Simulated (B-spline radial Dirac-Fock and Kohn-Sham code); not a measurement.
## X-ray form factors of protactinium in several charge states

The computed values come from a radial finite-basis atomic code: Dirac-Fock densities.

Configurations: Pa⁷³⁺ [Ne] 3s2 3p6; Pa⁷⁴⁺ [Ne] 3s2 3p5; Pa⁷⁵⁺ [Ne] 3s2 3p4. The first column is f₀ of Pa⁷³⁺, the others are differences from it.

| s (Å⁻¹) | Pa⁷³⁺ | Δ Pa⁷⁴⁺ | Δ Pa⁷⁵⁺ |
| --- | --- | --- | --- |
| 0 | 18.000 | -1.000 | -2.000 |
| 0.1 | 17.984 | -0.998 | -1.996 |
| 0.2 | 17.937 | -0.993 | -1.986 |
| 0.3 | 17.858 | -0.984 | -1.968 |
| 0.4 | 17.749 | -0.971 | -1.943 |
| 0.5 | 17.610 | -0.955 | -1.911 |
| 0.7 | 17.248 | -0.914 | -1.830 |
| 0.9 | 16.784 | -0.862 | -1.726 |
| 1.1 | 16.232 | -0.800 | -1.604 |
| 1.4 | 15.276 | -0.696 | -1.396 |
